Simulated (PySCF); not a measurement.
Rn (radon, neutral) across methods

[Rn], closed-shell 1S. Computed with PySCF 2.14 in aug-cc-pwCVTZ-DK3 with one added diffuse shell each of s, d, f type (12s10p9d6f1g, 138 functions), with scalar relativity by spin-free X2C-1e.

```tsv
method	E (hartree)	mean ε 5d (eV)	mean ε 6s (eV)	mean ε 6p (eV)	Σ⟨r²⟩ (bohr²)	⟨S²⟩
r2SCAN	-23559.79	-47.093	-22.342	-8.074	75.76	0.000
UHF	-23553.17950	-56.885	-29.111	-11.639	76.21	0.000
PBE0	-23559.62	-49.009	-23.794	-8.947	75.78	0.000
LDA	-23545.98	-46.159	-21.945	-7.921	75.99	0.000
PBE	-23560.00	-46.022	-21.659	-7.742	76.14	0.000
```

Spin-orbit coupling, which splits the p, d and f shells strongly at this Z, is absent.
